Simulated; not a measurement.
Someone proposes this structure and relaxes it. Digermane, multiplicity 3.

```xyz
8

Ge    -1.1687     0.1379    -0.0216
Ge     1.1835    -0.1191     0.0365
H     -1.8227    -0.6931    -1.1026
H     -1.6583     1.5576    -0.2435
H     -1.7986    -0.2971     1.2701
H      1.6074    -1.4808     0.5110
H      1.8533     0.8524     0.8927
H      1.8040     0.0422    -1.3426
```
Charge 0, spin multiplicity 3.

### Question
Describe the outcome of relaxing it with PBE0/def2-TZVP, unrestricted.

### Answer
After 24 energy evaluations the energy has fallen by 92.0 kcal/mol and it ends as separated GeH3 + GeH3 (closest contact H3···H8 3.7 Å), SMILES [GeH3].[GeH3]. Against the intended bonding: No longer counted as bonds: Ge1–Ge2 (2.37 → 4.10 Å). The end point (C2h): shallow minimum of a very loose contact (lowest mode 22 cm⁻¹).

Final geometry:
```xyz
8

Ge    -1.8943     0.7608    -0.1806
Ge     1.8984    -0.7616     0.1951
H     -1.8812    -0.4061    -1.1842
H     -3.1022     1.6857    -0.4176
H     -1.8612     0.2486     1.2705
H      3.1220    -1.6687     0.4194
H      1.9046     0.4329     1.1657
H      1.8138    -0.2916    -1.2682
```

At this level the state lies 70.4 kcal/mol above the end found at multiplicity 1. At the end point <S²> = 2.00. Which piece holds the spin is not read from the run. Distances between the pieces and their soft modes are only loosely converged. Bonds are judged by distance (1.2 times the sum of covalent radii, 1.32 for bridging hydrogen, 1.5 where pieces are held stiffly; atoms across a flat four-ring of two O, N, S or halogen bridges, and doubly bridged s-block atoms, are not joined).
